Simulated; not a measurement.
InMe2(NH2) (C₂H₈InN), 12 atoms. Hardware: 2 threads of Arm Neoverse V2 on a shared host.

In the def2 sets In takes a core potential; there is no spin–orbit coupling. Correlated methods freeze 7 core orbitals; core or outer-core shells of In are correlated, in sets that lack core-valence functions.

How many basis functions does each of these runs have, and roughly what does it cost? HF/STO-3G, charge 0 singlet, energy; r2SCAN-D4/def2-TZVP, charge 0 singlet, energy, from earlier orbitals; ωB97X-V/def2-TZVP, charge 0 singlet, energy, from earlier orbitals; PBE-D4/def2-SVP, charge 0 singlet, energy, from earlier orbitals; PBE0-D4/def2-SVP, charge 0 singlet, energy, from earlier orbitals; LC-ωPBE/def2-TZVP, charge 0 singlet, energy, from earlier orbitals; PBE-D4/def2-TZVP, charge 0 singlet, energy and forces, from earlier orbitals; CCSD(T)/def2-SVP, charge 0 singlet, energy, from earlier orbitals; MP2/def2-TZVP, charge 0 singlet, energy, from earlier orbitals; PBE0-D4/def2-TZVP, charge 0 singlet, energy, from earlier orbitals; PBE0-D4/def2-SVP, charge 0 singlet, energy with a search over starts; PBE0-D4/def2-SVP, charge 0 singlet, relaxation, 14 steps.

Other jobs shared the machine, so times can vary by a factor of up to 3. A dash marks memory too small to be measured apart from the calling script's.

| run | functions | fitting or Cholesky vectors | wall time | peak host memory (GiB) |
| --- | --- | --- | --- | --- |
| HF/STO-3G, charge 0 singlet, energy | 50 | 685 | 0.4 s | – |
| PBE-D4/def2-SVP, charge 0 singlet, energy, from earlier orbitals | 108 | 1268 | 1.5 s | – |
| PBE0-D4/def2-SVP, charge 0 singlet, energy, from earlier orbitals | 108 | 1319 | 2 s | – |
| PBE0-D4/def2-SVP, charge 0 singlet, energy with a search over starts | 108 | 1319 | 2.9 s | – |
| PBE-D4/def2-TZVP, charge 0 singlet, energy and forces, from earlier orbitals | 191 | 1255 | 3.4 s | – |
| MP2/def2-TZVP, charge 0 singlet, energy, from earlier orbitals | 191 | 1474 | 3.5 s | – |
| LC-ωPBE/def2-TZVP, charge 0 singlet, energy, from earlier orbitals | 191 | 1255 | 3.5 s | – |
| PBE0-D4/def2-TZVP, charge 0 singlet, energy, from earlier orbitals | 191 | 1348 | 4.1 s | – |
| r2SCAN-D4/def2-TZVP, charge 0 singlet, energy, from earlier orbitals | 191 | 1255 | 5.5 s | – |
| ωB97X-V/def2-TZVP, charge 0 singlet, energy, from earlier orbitals | 191 | 1319 | 12 s | – |
| CCSD(T)/def2-SVP, charge 0 singlet, energy, from earlier orbitals | 108 | 1193 | 14 s | 0.58 |
| PBE0-D4/def2-SVP, charge 0 singlet, relaxation, 14 steps | 108 | 1293 | 42 s | – |
